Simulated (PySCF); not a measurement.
**Quadrupolar nuclei of `F[SiH2]S[Si@@H](F)C1CCC1` in NMR**

Compound: C4H10F2SSi2.
Atom-mapped SMILES: `[F:1][SiH2:2][S:3][Si@@H:4]([F:5])[CH:6]1[CH2:7][CH2:8][CH2:9]1` (hydrogens: H10, H11 on Si2; H12 on Si4; H13 on C6; H14, H15 on C7; H16, H17 on C8; H18, H19 on C9)

Structure used (GFN2-xTB), in Å, numbered top down from 1:
```xyz
19
C4H10F2SSi2 angstrom
F      4.3948    0.0561   -0.1124
Si     3.7372   -1.3967    0.0970
S      1.9401   -1.1468    1.2243
Si     0.9502    0.3854    0.0905
F      0.8970   -0.1318   -1.4409
C     -0.8195    0.5509    0.7096
C     -1.7760   -0.6377    0.4600
C     -2.8196    0.3395   -0.0964
C     -1.7564    1.4451   -0.1278
H      4.6272   -2.1432    0.9532
H      3.4879   -1.8782   -1.2438
H      1.7317    1.6037    0.0152
H     -0.8423    0.8453    1.7589
H     -1.4071   -1.3319   -0.2928
H     -2.0648   -1.2016    1.3441
H     -3.2554    0.0740   -1.0571
H     -3.6216    0.5468    0.6097
H     -1.3776    1.6364   -1.1300
H     -2.0356    2.3940    0.3258
```

Computed at PBE0/pcSseg-1 (PySCF, non-relativistic):

```csv
atom,environment,nucleus,spin I,Q (b),CQ = χzz (MHz),η
S3,sulfur bonded to 2 Si,33S,3/2,-0.0678,23.087,0.754
```

**Question.** Recover the principal values of the field gradient from CQ = 234.96 MHz × Q × Vzz, η = (Vxx − Vyy)/Vzz and a zero trace.

**Answer.** Vxx = −Vzz(1 − η)/2 and Vyy = −Vzz(1 + η)/2, in au:

```
atom  Vxx (au)  Vyy (au)  Vzz (au)  Vzz (10²¹ V/m²)
  S3     0.178     1.271    -1.449           -14.08
```

**Question.** At 7.05 T, set νQ = 3|CQ|/[2I(2I − 1)] beside the Larmor frequency (|g| × 7.62259 MHz/T × B; g(33S) = 0.42921), and give PQ = |CQ|√(1 + η²/3).

**Answer.** 
```csv
atom,PQ (MHz),νQ (MHz),ν0 (MHz),νQ/ν0
S3,25.18,11.54,23.07,0.500
```

For S3: PQ = 23.09 × 1.0907, νQ = 23.09 × 0.5000, ν0 = 3.2717 MHz/T × 7.05 T.

For S3 νQ isn't small against ν0, so the high-field expansions of solid-state NMR fail there at this field.

**Question.** Quadrupolar 1/T1 and linewidth for τc = 10 ps (extreme narrowing, isotropic tumbling)?

**Answer.** Rate = (3π²/10) PQ² τc (2I + 3)/[I²(2I − 1)], the same for T1 and T2; width = rate/π.

| site | spin factor (2I + 3)/[I²(2I − 1)] | 1/T1 (s⁻¹) | T1 (ms) | linewidth (Hz) |
| --- | --- | --- | --- | --- |
| 33S at S3 | 1.333 | 25000 | 0.0399 | 7970 |

Solvent, lattice and vibrations would change these gradients. One conformer (not necessarily the lowest) at the GFN2-xTB geometry, without solvent, vibrations or thermal averaging. GFN2-xTB bond lengths can be off by several hundredths of an ångström, more for odd bonds, and the gradients follow them. With so small a basis the couplings can be 20 % off.

Cost: the PBE0/pcSseg-1 NMR shielding run behind this (19 atoms in its input) took 2.1 min of wall time on one thread of Intel Xeon at 2.5 GHz, with a peak memory of 0.98 GiB. The host was shared, so the time is rough.
